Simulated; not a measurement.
Which method gave which barrier?

Saddle point of C2H9BrSi, singlet (C₂H₈Si (C[SiH2]C) + HBr → CH₅BrSi ([CH3][SiH2][Br]) + CH₄; bonds formed: Si1–Br7, C2–H6; bonds broken: Si1–C2, H6–Br7), PBE0-D4/def2-TZVP structure:

```
13
angstrom
Si -0.3645 -0.7122 0.0592
C 0.6593 0.6270 1.4060
H -1.6699 -1.1082 0.6085
H 0.6134 -1.7272 0.5642
C -0.0140 -0.5079 -1.7471
H -0.3124 0.9701 0.7339
Br -1.8473 1.7083 -0.2454
H 0.6198 1.6665 1.7531
H 1.6231 0.4693 0.9256
H 0.5066 -0.0225 2.2656
H -0.9395 -0.3308 -2.2941
H 0.5015 -1.3962 -2.1228
H 0.6237 0.3639 -1.9068
```

Program: an electronic-structure code. Basis: def2-TZVPP, with def2-QZVPP for the basis limit. Cores are frozen in the correlated methods. Filled d shells of the heavier atoms are correlated. The def2 sets are not built for correlating such inner shells, so the correlated values are less sure here. B3LYP uses VWN-RPA correlation. Extrapolation: Hartree–Fock as exp(−7.88 √X), correlation as X^−2.97. Four methods, as single points on the PBE0-D4 structures, gave these electronic barriers from the start structure: 26.31, 37.02, 39.57, 48.37 kcal/mol.

Problem. The methods were, in alphabetical order, B3LYP-D4, BHLYP-D4, HF, SPW92. Which gave which? (Judge from chemistry; the calculation decides.)

Solution. The calculation gives: SPW92 26.31; B3LYP-D4 37.02; BHLYP-D4 39.57; HF 48.37 kcal/mol. For comparison, CCSD(T) at an estimated basis limit (MP2 extrapolated from triple and quadruple zeta, plus CCSD(T) − MP2 in triple zeta) gives 37.56 kcal/mol.

No T1 diagnostic of these runs exceeds 0.010.

Labels in which every atom is bracketed show which atoms are joined, not bond orders.

For scale, one of the runs: CCSD(T)/def2-TZVPP, 278 basis functions, launched by `dft run in.yaml --threads 8 --pin off --events-out ev --progress --plain --max-ram 19148MiB`. Time: 3 min of wall clock on 8 CPU threads of an Arm Neoverse V2; the host was shared. Peak host memory: 7.8 GiB.
